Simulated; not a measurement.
Coupled-cluster diagnostics for CoF(CO)4 (CoC4O4F).

Geometry of the singlet (r2SCAN-D4/def2-SVP):

Cartesian coordinates in Å:
```
Co 0.0530 0.0036 0.0474
F 1.4386 0.0975 1.2845
C -1.2571 -0.0851 -1.1219
O -2.1102 -0.1429 -1.8834
C 0.5034 1.7383 -0.2775
O 0.8947 2.8067 -0.3729
C -0.9540 -0.3794 1.5162
O -1.4536 -0.6057 2.5176
C 1.0729 -1.3168 -0.6833
O 1.8123 -2.1162 -1.0266
```

Correlated methods freeze 14 core orbitals; core or outer-core shells of Co are correlated, in sets that lack core-valence functions.

Estimate the CCSD(T) correlation energy, the shares of MP2 and (T), T1 and the reference's ⟨S²⟩ for: charge 0, singlet, own geometry in def2-SVP; and the rough time on 4 threads of Arm Neoverse V2 on a shared host.


```
                          state     basis  correlation (eV)  MP2 share (%)  (T) share (%)     T1  ⟨S²⟩ (pure)  wall time                  remarks
charge 0, singlet, own geometry  def2-SVP           -54.199           98.6            4.8  0.042  0.00 (0.00)       96 s  restricted SCF unstable
```
Customary marks for T1 are 0.02 (closed shells), 0.045 (open shells) and about 0.05 (3d metals). T1 exceeds 0.02 in 1 of 1 rows and 0.045 in 0; the higher it lies, the less the single-reference result can be trusted.
